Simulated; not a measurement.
`CB1CN1` + H₂ → `B1CN1` + CH₄ at 298.15 K and 1 bar (hydrogenolysis of a B–C bond).

Calculated with an electronic-structure code (gas phase, PBE0-D4/def2-TZVP geometries, no zero-point term in ΔE). CBS: MP2 limit from def2 TZ/QZ plus the TZ coupled-cluster correction, frozen cores. This one scheme is used for every species.

```csv
species,CCSD(T)/CBS energy (Eh),H − E (kJ/mol),S (J/(mol·K))
`CB1CN1`,-159.19868,232.5,299.3
H₂,-1.17544,35.1,130.4
`B1CN1`,-119.91915,153.4,254.8
CH₄,-40.46206,127.4,186.2
```

H − E and S are ideal-gas, rigid-rotor, harmonic terms from PBE0-D4/def2-TZVP. For small species the MP2-based limit differs from directly extrapolated CCSD(T) by up to some mEh (0.8 for H₂); such offsets cancel only in part. 1 Eh = 2625.50 kJ/mol, R = 8.31446 J/(mol·K).

Question: By hand: ΔE, ΔH, ΔS and ΔG.

Answer: ΔE = (-119.91915) + (-40.46206) − (-159.19868) − (-1.17544) = -0.00709 Eh = -18.6 kJ/mol. Δ(H − E) = 153.4 + 127.4 − 232.5 − 35.1 = 13.2, so ΔH = -5.4 kJ/mol. ΔS = 254.8 + 186.2 − 299.3 − 130.4 = 11.3 J/(mol·K). ΔG = -5.4 − 298.15 × (11.3)/1000 = -8.8 kJ/mol.

Question: By hand: the equilibrium constant, and the temperature at which ΔG would vanish if ΔH and ΔS stayed fixed.

Answer: log₁₀ K = −ΔG/(RT ln 10) = 1.5. ΔH and −TΔS have one sign here, so there is no such temperature.

TΔS isn't small against ΔH here. A doubt of 5 kJ/mol in ΔE shifts log₁₀ K by 0.9 here. These are equilibria of isolated gas molecules and say nothing of rates. Largest T1 diagnostic: 0.013 (customary marks: 0.02 for closed shells, 0.045 for open ones).

Wall-clock times of runs on species here (2 to 10 atoms): PBE0-D4/def2-TZVP relaxation (4 runs), 0.15 to 21 s each; PBE0-D4/def2-TZVP vibrational analysis (4 runs), 0.15 s to 2 min each. They ran on 2 threads of Arm Neoverse V1 or Intel Xeon Platinum 8581C (where recorded). Some hosts were shared with other jobs. The program was a development build.
